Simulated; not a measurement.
Values are calculated unless marked as measured or tabulated.
Species: the actinium ion Ac2+. Configuration: [Rn] 7s1.

Level of theory: Dirac Kohn-Sham, PBEsol, spin-unpolarised, spherical densities, point nucleus; speed of light set to 1370.36 atomic units (10 times the physical value, a model run) (a radial shooting solver on a logarithmic mesh with Libxc functionals).

Energy parts (Ry):
total: -47473.5025
kinetic: 47528.0799
electron-nucleus: -112628.3335
Hartree: 18441.1070
exchange-correlation: -814.3559

Orbitals (lengths in bohr, moments of r in powers of bohr; <r^-3> diverges for s and p1/2):
orbital  occ.  eigenvalue (Ry)      <r^2>       <r^4>   <1/r>  <r^-3>  small-component weight
1s1/2       2        -6897.155  0.0003850   3.736e-07   88.61       -                1.04e-03
2s1/2       2        -1188.580   0.005927  0.00005875   20.99       -                2.34e-04
2p1/2       2        -1148.553   0.004354  0.00003646   21.03       -                2.35e-04
2p3/2       4        -1146.785   0.004365  0.00003663   20.99   25400                2.35e-04
3s1/2       2        -296.2542    0.03595    0.001915   8.229       -                8.05e-05
3p1/2       2        -276.8289    0.03285    0.001667   8.192       -                8.01e-05
3p3/2       4        -276.4329    0.03291    0.001672   8.181    5707                8.00e-05
3d3/2       4        -240.1622    0.02498    0.001077   8.128    1034                7.93e-05
3d5/2       6        -240.0530    0.02500    0.001078   8.124    1031                7.93e-05
4s1/2       2        -73.54098     0.1641     0.03827   3.694       -                2.83e-05
4p1/2       2        -64.70724     0.1654     0.03974   3.616       -                2.74e-05
4p3/2       4        -64.60725     0.1657     0.03987   3.612    1443                2.73e-05
4d3/2       4        -48.19182     0.1664     0.04257   3.455   238.2                2.55e-05
4d5/2       6        -48.16687     0.1665     0.04261   3.453   237.6                2.54e-05
4f5/2       6        -25.56029     0.1622     0.04730   3.198   59.30                2.22e-05
4f7/2       8        -25.55335     0.1623     0.04733   3.198   59.26                2.22e-05
5s1/2       2        -16.49800     0.7171      0.7215   1.683       -                8.65e-06
5p1/2       2        -13.19039     0.7915      0.8960   1.591       -                7.86e-06
5p3/2       4        -13.16778     0.7928      0.8990   1.589   326.6                7.85e-06
5d3/2       4         -7.47355      1.026       1.595   1.381   43.57                6.12e-06
5d5/2       6         -7.46902      1.027       1.597   1.381   43.46                6.12e-06
6s1/2       2         -3.40000      3.531       17.71  0.7231       -                2.01e-06
6p1/2       2         -2.47964      4.433       28.59  0.6425       -                1.61e-06
6p3/2       4         -2.47587      4.441       28.70  0.6419   54.45                1.60e-06
7s1/2       1         -0.98162      18.07       455.0  0.3110       -                4.35e-07

The highest occupied level is 7s1/2 at -13.356 eV. The density falls to 0.001 e/bohr^3 at r = 4.71 bohr.

Timing: the calculation behind this took 0.15 s of wall time on one thread (processor not recorded).
